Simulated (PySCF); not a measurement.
CH₅AsGa (SMILES [CH3][Ga+][AsH2]), charge +1, singlet, geometry from GFN2-xTB (such geometries of metal compounds can be far from the true shape). Base run: PySCF with DF-CAMB3LYP/pcseg-1.

The PySCF input:
```python
from pyscf import gto, scf, dft

mol = gto.M(
    atom='''
Ga   -0.264802    0.699186   -0.520613
C    -0.835439    2.300768   -1.715439
H    -1.707112    2.797559   -1.276791
H    -1.092309    1.940710   -2.717274
H    -0.011525    3.018750   -1.790986
As    0.517462   -1.220068    0.918345
H    -0.398451   -2.089472    0.084190
H    -0.645368   -0.884676    1.827087
''',
    basis='pcseg-1',
    charge=1,
    spin=0,
    verbose=4,
)

mf = dft.RKS(mol)
mf.xc = 'camb3lyp'
mf = mf.density_fit(auxbasis='def2-universal-jkfit')
mf.kernel()
```

Variants of this job, named by their change:

```
change                                                           ΔE vs base (eV)       <S^2>  SCF cycles
---------------------------------------------------------------  ---------------  ----------  ----------
base                                                                        0.00       0.000          10
charge = 2; multiplicity = 2; reference = restricted open-shell       (withheld)       0.750          13
charge = 1; multiplicity = 3                                                3.63       2.011          15
charge = 0; multiplicity = 2                                               -5.27       0.759          27
charge = 2; multiplicity = 4; reference = restricted open-shell            19.45       3.750          12
charge = 1; multiplicity = 5                                          (withheld)  (withheld)          22
charge = 1; multiplicity = 5; reference = restricted open-shell       (withheld)       6.000          15
charge = 1; multiplicity = 3; reference = restricted open-shell       (withheld)       2.000          12
charge = 2; multiplicity = 2                                               15.00       0.785          14
charge = 2; multiplicity = 4                                               19.39       3.758          14
reference = unrestricted                                                    0.00       0.000          11
charge = 0; multiplicity = 2; reference = restricted open-shell            -5.23       0.750          36
charge = 3; multiplicity = 1                                               36.99       0.000          11
```

Problem. Some entries are withheld; supply them.

Solution. 
- charge = 2; multiplicity = 2; reference = restricted open-shell, ΔE vs base (eV): 15.10
- charge = 1; multiplicity = 5, ΔE vs base (eV): 8.96
- charge = 1; multiplicity = 5, <S^2>: 6.008
- charge = 1; multiplicity = 5; reference = restricted open-shell, ΔE vs base (eV): 9.02
- charge = 1; multiplicity = 3; reference = restricted open-shell, ΔE vs base (eV): 3.70

Open shells are given as the SCF converged; they aren't shown to be the lowest states, and a large step between rows can be another state.

All states are at the same geometry, so the differences are vertical. Another spin state of an ion may lie lower. Anions depend strongly on diffuse functions, and one that lies above the neutral species isn't bound at this level. A row whose <S^2> is well above S(S+1) is a mixture of spin states.
